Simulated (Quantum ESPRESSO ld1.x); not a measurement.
These are the eigenvalues of the occupied orbitals of an atom or ion with whole-number occupations (eV). Method: scalar-relativistic Kohn-Sham, BLYP, spin-unpolarised, spherical densities, point nucleus; computed with ld1.x of Quantum ESPRESSO 7.5.

orbital  eigenvalue
1s          -129006
2s         -24531.2
2p         -20035.8
3s         -6287.03
3p         -5053.06
3d         -4058.88
4s         -1650.66
4p         -1248.73
4d         -870.698
4f         -478.774
5s         -382.977
5p         -256.136
5d         -129.888
6s         -66.4273
6p         -37.0156
5f         -16.6954

Which element is it, and in what charge state? The configuration may be excited.

Answer. Z = 96, curium, charge +2: Cm2+ in [Rn] 5f8. The list shows which subshells hold electrons but not how many an open one holds; the 1s level, -4740.9 hartree, gives Z - s = 97.4 by -(Z - s)^2/2, which with screening and relativity narrows Z to a few neighbours, and the depths of the outer levels then fix element, charge and occupations together.

The calculation behind this took 0.93 s of wall time on one thread of Intel Xeon at 2.6 GHz. The host was shared, so the time is rough.
